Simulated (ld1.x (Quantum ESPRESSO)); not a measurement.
**BP86 TM dataset for Es (Z = 99), scalar-relativistic all-electron reference.**

ld1.x (Quantum ESPRESSO) 7.5 was run on this input:

```
&input
   title='Es', zed=99., rel=1, dft='BP', iswitch=3,
   config='[Rn] 5f10 6d1 7s2 7p0',
   nld=3, rlderiv=4.55, eminld=-2.0, emaxld=5.0, deld=0.02
 /
 &inputp
   pseudotype=2, tm=.true., lloc=2,
   nlcc=.true., rcore=2.85,
   file_pseudopw='Es.UPF', file_wfcaegen='ae.wfc', file_wfcncgen='nc.wfc', file_beta='beta', file_chi='chi'
 /
3
7S  1  0   2.00   0.00  3.30  3.30  0.0
7P  2  1   0.00   0.00  4.20  4.20  0.0
6D  3  2   1.00   0.00  2.90  2.90  0.0
 &test
   configts(1)='6d1 7s2 7p0'
 /
```

Command:

```bash
ld1.x < Es.in > Es.out
```

Output (shortened: banner, matrices, multipoles, cross overlaps and the repeated all-electron block are left out):

```
Program LD1 v.7.5
     --------------------------- All-electron run ----------------------------

     Es
     scalar relativistic calculation

     atomic number is 99.00
     dft =BP   lsd =0 sic =0 latt =0  beta=0.20 tr2=1.0E-14
     Exchange-correlation= BP
                           (   1   1   1   1   0   0   0)
     mesh =1297 r(mesh) =  99.97100 a.u. xmin = -7.00 dx = 0.01250
     1 Ry =  13.60569312 eV, c = 137.03599908

     n l     nl                  e(Ry)          e(Ha)          e(eV)
     1 0     1S 1( 2.00)    -10245.3326     -5122.6663   -139394.8507
     2 0     2S 1( 2.00)     -1971.7714      -985.8857    -26827.3161
     2 1     2P 1( 6.00)     -1588.2233      -794.1117    -21608.8794
     3 0     3S 1( 2.00)      -509.5017      -254.7509     -6932.1241
     3 1     3P 1( 6.00)      -404.9589      -202.4794     -5509.7464
     4 0     4S 1( 2.00)      -135.4636       -67.7318     -1843.0768
     4 1     4P 1( 6.00)      -101.4717       -50.7359     -1380.5930
     3 2     3D 1(10.00)      -325.1887      -162.5944     -4424.4181
     5 0     5S 1( 2.00)       -31.2840       -15.6420      -425.6410
     5 1     5P 1( 6.00)       -20.4280       -10.2140      -277.9371
     4 2     4D 1(10.00)       -71.0902       -35.5451      -967.2314
     6 0     6S 1( 2.00)        -4.5800        -2.2900       -62.3141
     5 2     5D 1(10.00)       -10.0723        -5.0362      -137.0408
     4 3     4F 1(14.00)       -40.1757       -20.0878      -546.6177
     6 1     6P 1( 6.00)        -2.0400        -1.0200       -27.7562
     5 3     5F 1(10.00)        -0.6703        -0.3352        -9.1200
     6 2     6D 1( 1.00)        -0.1353        -0.0676        -1.8406
     7 0     7S 1( 2.00)        -0.3626        -0.1813        -4.9337
     7 1     7P 1( 0.00)        -0.0862        -0.0431        -1.1730

     final scf error:  4.2E-15 reached in  34 iterations

     Etot =  -67667.932180 Ry,  -33833.966090 Ha, -920669.119509 eV

     Ekin =   82673.587449 Ry,   41336.793724 Ha, 1124831.460207 eV
     Encl = -174124.753447 Ry,  -87062.376723 Ha,-2369087.960516 eV
     Eh   =   24869.887075 Ry,   12434.943538 Ha,  338372.051547 eV
     Exc  =   -1086.653257 Ry,    -543.326628 Ha,  -14784.670746 eV

     normalization and overlap integrals

     s(1S/1S) =  1.000000  <r> =   0.0122  <r2> =    0.0002  r(max) =   0.0070
     s(2S/2S) =  1.000000  <r> =   0.0510  <r2> =    0.0031  r(max) =   0.0431
     s(2P/2P) =  1.000000  <r> =   0.0487  <r2> =    0.0029  r(max) =   0.0375
     s(3S/3S) =  1.000000  <r> =   0.1320  <r2> =    0.0200  r(max) =   0.1215
     s(3P/3P) =  1.000000  <r> =   0.1382  <r2> =    0.0222  r(max) =   0.1262
     s(4S/4S) =  1.000000  <r> =   0.2837  <r2> =    0.0908  r(max) =   0.2705
     s(4P/4P) =  1.000000  <r> =   0.3093  <r2> =    0.1086  r(max) =   0.2952
     s(3D/3D) =  1.000000  <r> =   0.1262  <r2> =    0.0186  r(max) =   0.1046
     s(5S/5S) =  1.000000  <r> =   0.5769  <r2> =    0.3720  r(max) =   0.5515
     s(5P/5P) =  1.000000  <r> =   0.6544  <r2> =    0.4805  r(max) =   0.6172
     s(4D/4D) =  1.000000  <r> =   0.3197  <r2> =    0.1175  r(max) =   0.2952
     s(6S/6S) =  1.000000  <r> =   1.2635  <r2> =    1.7845  r(max) =   1.1530
     s(5D/5D) =  1.000000  <r> =   0.7561  <r2> =    0.6490  r(max) =   0.6907
     s(4F/4F) =  1.000000  <r> =   0.3100  <r2> =    0.1117  r(max) =   0.2541
     s(6P/6P) =  1.000000  <r> =   1.6018  <r2> =    2.8968  r(max) =   1.4083
     s(5F/5F) =  1.000000  <r> =   1.1102  <r2> =    1.5162  r(max) =   0.8436
     s(6D/6D) =  1.000000  <r> =   3.1958  <r2> =   12.6449  r(max) =   2.1812
     s(7S/7S) =  1.000000  <r> =   3.6544  <r2> =   15.1558  r(max) =   3.0953
     s(7P/7P) =  1.000000  <r> =   5.7331  <r2> =   38.1172  r(max) =   4.6757

     ------------------------ End of All-electron run ------------------------

     --------------------- Generating NC pseudopotential ---------------------

      Generating local pot.: lloc=2, matching radius rcloc =   2.9000

      Computing core charge for nlcc:

       r > 2.87 : true rho core
       r < 2.87 : rho core = a sin(br)/r    a=   0.60  b=   0.97

      Integrated core pseudo-charge :   2.17

      Wfc   7S  rcut= 3.336  Using Troullier-Martins method

      Wfc   7P  rcut= 4.178  Using Troullier-Martins method

     ------------------- End of pseudopotential generation -------------------

     Computing logarithmic derivative in   4.53194
     Computing logarithmic derivative in   4.53194
     Computing the partial wave expansion
     R is outside the sphere for l=    0 j= 0.00
     R is outside the sphere for l=    1 j= 0.00
       no projector for channel:   2

     ---------------------- Testing the pseudopotential ----------------------

     Es
     scalar relativistic calculation

     atomic number is 99.00   valence charge is  3.00
     dft =BP   lsd =0 sic =0 latt =0  beta=0.20 tr2=1.0E-14
     mesh =1297 r(mesh) =  99.97100 xmin = -7.00 dx = 0.01250

     n l     nl             e AE (Ry)        e PS (Ry)    De AE-PS (Ry)
     3 2     6D   1( 1.00)       -0.13528       -0.13528       -0.00000
     1 0     7S   1( 2.00)       -0.36262       -0.36262        0.00000
     2 1     7P   1( 0.00)       -0.08622       -0.08622       -0.00000

     eps = 8.2E-15  iter = 26

     Etot =  -67667.932180 Ry,  -33833.966090 Ha, -920669.119509 eV
     Etotps =    -4.070711 Ry,      -2.035356 Ha,     -55.384849 eV

     Ekin =       1.792884 Ry,       0.896442 Ha,      24.393436 eV
     Encl =      -6.428033 Ry,      -3.214016 Ha,     -87.457840 eV
     Ehrt =       2.317973 Ry,       1.158986 Ha,      31.537628 eV
     Ecxc =      -2.395816 Ry,      -1.197908 Ha,     -32.596734 eV
     (Ecc =      -1.080598 Ry,      -0.540299 Ha,     -14.702290 eV)
     Epseu=       0.642280 Ry,       0.321140 Ha,       8.738662 eV

     ---------------------- End of pseudopotential test ----------------------
```

Note: ghost state, extra bound levels that the all-electron valence spectrum of the same l lacks: s at -12.3 eV. A true bound ghost makes a file unfit for plane-wave use.

Generation and configuration tests took about 2.7 s on one core of a shared server CPU.
